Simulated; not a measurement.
Reactions of Cl2FH2NSn (`[NH2][Sn]([F])([Cl])[Cl]`).

Calculated with an electronic-structure code (gas phase, PBE0-D4/def2-TZVP geometries, no zero-point term in ΔE). CCSD(T)/CBS is the MP2 limit (def2-TZVPP, def2-QZVPP) plus CCSD(T) − MP2 in def2-TZVPP, frozen cores. This one scheme is used for every species. def2 core potentials past Kr. For Sn outer-core shells are correlated without core-valence functions, which leaves a few kJ/mol of doubt a bond. One conformer a species, not always the lowest.

```
                                                                                           reaction  CCSD/CBS(def2) (kJ/mol)
                                                  `[NH2][Sn]([F])([Cl])[Cl]` → Cl₂ + `[NH2][Sn][F]`                      305
          `[NH2][Sn]([F])([Cl])[Cl]` + `F[SiH2][SnH3]` → `[F][Sn]([F])([Cl])[Cl]` + `N[SiH2][SnH3]`                       49
`[NH2][Sn]([F])([Cl])[Cl]` + `C[SiH](F)[SiH2]N` → `[NH2][Sn]([NH2])([Cl])[Cl]` + `C[SiH](F)[SiH2]F`                      -44
                              `[NH2][Sn]([F])([Cl])[Cl]` + NH₃ → `[NH2][Sn]([NH2])([Cl])[Cl]` + H–F                       39
```

(1) Give the CCSD(T)/CBS values in the same order. (Estimate.)

Largest T1 diagnostic: 0.017, for `[NH2][Sn][F]`.

Answers

(1) Computed: 306, 49, -43, 37 kJ/mol.

Wall times of runs on species here (2 to 13 atoms): PBE0-D4/def2-TZVPP single point (11 runs), 0.15 to 14 s each; PBE0-D4/def2-TZVP vibrational analysis (11 runs), 1.2 s to 8.9 min each. They ran on 2 to 4 threads of various AMD EPYC, Arm Neoverse and Intel Xeon processors (where recorded). Some hosts were shared, and the program was a development build.
